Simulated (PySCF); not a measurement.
## How the electrostatic solvation energy scales with the dielectric constant

System: C2H6ClFGe, singlet, at a GFN2-xTB geometry. Level: B3LYP/6-31G (PySCF). Sums are taken with unrounded values, so a last digit can differ.

IEF-PCM at a fixed geometry gives E(solvent) - E(gas) = -6.86 kcal/mol in methanol (ε = 32.613). Other solvents: dichloromethane (ε = 8.93), tetrahydrofuran (ε = 7.4257), n-hexane (ε = 1.8819).

Question: Estimate the other solvents by scaling with f(ε) = (ε - 1)/(2ε + 1) (Onsager, for a dipole).

Answer: f = 0.4774 for methanol; each estimate is -6.86 × f(ε)/0.4774.
| solvent | f(ε) | estimate (kcal/mol) | IEF-PCM run (kcal/mol) |
|---|---|---|---|
| dichloromethane | 0.4205 | -6.04 | -6.02 |
| tetrahydrofuran | 0.4054 | -5.83 | -5.79 |
| n-hexane | 0.1851 | -2.66 | -2.61 |
The scaling leaves out higher multipoles, the cavity's shape and the solute's polarisation. Cavity and dispersion terms are in neither column.
